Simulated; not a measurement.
Task: These are the eigenvalues of the occupied orbitals of an atom or ion with whole-number occupations (eV). Calculated with a radial shooting solver on a logarithmic mesh with Libxc functionals: Dirac Kohn-Sham, PBE, spin-unpolarised, spherical densities, finite nucleus; Fermi nuclear charge, rms radius of each element as measured or else 0.836 A^(1/3) + 0.57 fm.

1s1/2: -153593.0
2s1/2: -30280.06
2p1/2: -29382.43
2p3/2: -22552.52
3s1/2: -8160.583
3p1/2: -7736.151
3p3/2: -6116.525
3d3/2: -5450.164
3d5/2: -5146.634
4s1/2: -2455.187
4p1/2: -2254.600
4p3/2: -1808.027
4d3/2: -1492.675
4d5/2: -1414.747
4f5/2: -999.8402
4f7/2: -977.7432
5s1/2: -824.7217
5p1/2: -739.2641
5p3/2: -616.7564
5d3/2: -489.6400
5d5/2: -470.6059
6s1/2: -355.1297
5f5/2: -320.7018
7s1/2: -200.3720

Which element is it, and in what charge state? The configuration may be excited. Open shells, if any, fill j = l - 1/2 first.

Result: Z = 103, lawrencium, charge +16: Lr16+ in [Hg] 5f6 7s1. The list shows which subshells hold electrons but not how many an open one holds; the 1s level, -5644.4 hartree, gives Z - s = 106.2 by -(Z - s)^2/2, which with screening and relativity narrows Z to a few neighbours, and the depths of the outer levels then fix element, charge and occupations together.

Time and hardware: the run behind this needed 0.17 s of wall time on one thread (processor not recorded).
